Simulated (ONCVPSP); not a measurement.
## Logarithmic derivatives: calcium (Ca), ONCV

ONCVPSP 4.0.1 input, shortened (lines: element, Z, core and valence counts, functional; n l f; lmax; l rc ep ncon nbas qcut; lloc lpopt rc5 dvloc0; l nproj debl; icmod fcfact rcfact), LDA (Perdew-Zunger), scalar-relativistic:

```
  Ca 20.00    3    3        3      upf
    1    0    2.00
    2    0    2.00
    2    1    6.00
    3    0    2.00
    3    1    6.00
    4    0    2.00
    2
    0    2.20    0.00    4    8    4.80
    1    1.20    0.00    4    8    5.60
    2    1.20    0.40    4    8    7.30
    2    5    1.20    0.00
    0    2    1.00
    1    2    3.00
    2    0    0.90
    3    2.25    1.30
```

In the d channel the program set the typed energies aside and used 0.050 Ha.

The phase is arctan(r·R′/R) of the radial function R(r), unwrapped; energies in Ha, scanned from -3 to 5 Ha. A pole is an energy at which the radial function vanishes at the test radius. The pseudo phase is shifted by a multiple of π to meet the all-electron one at the reference energy, and phase errors are pseudo minus all-electron; the curves can meet again beyond the range given. Levels narrower than the energy grid can be missing from the lists of poles.

```json
{"channel": "s", "radius (bohr)": "2.24", "reference energy (Ha)": "-0.14", "poles, all-electron": "-1.60, 2.75", "poles, pseudo": "-1.60, 2.60", "unbroken range about the reference energy with phases within 0.05 rad": "below 3.3", "phase error 1 Ha above the reference energy (rad)": "-0.003"}
{"channel": "p", "radius (bohr)": "1.22", "reference energy (Ha)": "-1.03", "poles, all-electron": "2.37", "poles, pseudo": "2.37", "unbroken range about the reference energy with phases within 0.05 rad": "below 4.5", "phase error 1 Ha above the reference energy (rad)": "-0.000"}
{"channel": "d", "radius (bohr)": "1.22", "reference energy (Ha)": "0.05", "poles, all-electron": "2.77", "poles, pseudo": "3.18", "unbroken range about the reference energy with phases within 0.05 rad": "below 3.3", "phase error 1 Ha above the reference energy (rad)": "+0.009"}
```

Phases in the s channel:

| E (Ha) | all-electron | pseudo |
| --- | --- | --- |
| -2.98 | 1.286 | 1.286 |
| -2.54 | 1.217 | 1.217 |
| -2.10 | 0.970 | 0.969 |
| -1.66 | -1.490 | -1.490 |
| -1.22 | -1.805 | -1.805 |
| -0.78 | -1.965 | -1.965 |
| -0.34 | -2.223 | -2.223 |
| 0.10 | -2.897 | -2.897 |
| 0.54 | -3.912 | -3.915 |
| 0.98 | -4.338 | -4.342 |
| 1.42 | -4.510 | -4.514 |
| 1.86 | -4.602 | -4.609 |
| 2.30 | -4.664 | -4.675 |
| 2.74 | -4.712 | -4.731 |
| 3.18 | -4.756 | -4.794 |
| 3.62 | -4.802 | -4.898 |
| 4.06 | -4.861 | -5.312 |
| 4.50 | -4.954 | -7.416 |
| 4.94 | -5.159 | -7.719 |

Cost: the ONCVPSP run behind this took 3.4 s (wall time) on one thread (processor not recorded).
